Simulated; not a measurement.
The lawrencium ion Lr3+, configuration [Rn] 5f14. All-electron calculation, scalar-relativistic Kohn-Sham, MS2 meta-GGA, spin-polarised, spherical densities, finite nucleus; meta-GGA in the generalised Kohn-Sham scheme; Fermi nuclear charge, rms radius 5.95 fm (estimated from 0.836 A^(1/3) + 0.57 fm). Program: a radial shooting solver on a logarithmic mesh with Libxc functionals.

Radial electron density D(r) = 4 pi r^2 rho(r):

| r (bohr) | D(r) (e/bohr) |
|---|---|
| 0.0006653 | 25.52 |
| 0.0007746 | 30.60 |
| 0.000909 | 36.86 |
| 0.001058 | 43.77 |
| 0.001242 | 52.12 |
| 0.001446 | 61.10 |
| 0.001696 | 71.66 |
| 0.001975 | 82.63 |
| 0.002299 | 94.35 |
| 0.002698 | 107.1 |
| 0.003141 | 119.2 |
| 0.003686 | 131.3 |
| 0.004291 | 141.3 |
| 0.005036 | 149.5 |
| 0.005862 | 154.2 |
| 0.00688 | 155.4 |
| 0.008009 | 152.9 |
| 0.009324 | 147.5 |
| 0.01094 | 140.6 |
| 0.01274 | 135.1 |
| 0.01495 | 133.8 |
| 0.0174 | 139.3 |
| 0.02042 | 153.4 |
| 0.02377 | 172.6 |
| 0.0279 | 193.7 |
| 0.03248 | 207.3 |
| 0.03781 | 208.9 |
| 0.04437 | 196.7 |
| 0.05165 | 178.9 |
| 0.06062 | 166.5 |
| 0.07057 | 170.5 |
| 0.08281 | 189.1 |
| 0.0964 | 204.9 |
| 0.1131 | 200.6 |
| 0.1317 | 174.4 |
| 0.1533 | 145.1 |
| 0.1799 | 134.8 |
| 0.2095 | 146.4 |
| 0.2458 | 156.1 |
| 0.2862 | 140.7 |
| 0.3358 | 103.1 |
| 0.3909 | 71.15 |
| 0.4588 | 57.65 |
| 0.5341 | 57.61 |
| 0.6218 | 56.25 |
| 0.7296 | 47.73 |
| 0.8494 | 36.83 |
| 0.9968 | 27.12 |
| 1.16 | 20.19 |
| 1.362 | 14.18 |
| 1.585 | 9.194 |
| 1.86 | 5.014 |
| 2.166 | 2.367 |
| 2.521 | 0.9186 |
| 2.959 | 0.2676 |
| 3.445 | 0.06402 |
| 4.042 | 0.01040 |
| 4.706 | 0.001333 |
| 5.522 | 0.0001054 |

D(r) has 5 maxima, at r = 0.00666, 0.0358, 0.102, 0.244, 0.560 bohr, and minima at 0.0142, 0.0631, 0.176, 0.485 bohr, inside which lie 1.80, 10.66, 30.24, 63.10 electrons.

Cost: the run behind this needed 0.45 s (wall time) on one thread of Arm Neoverse N1. The host was shared with other jobs.
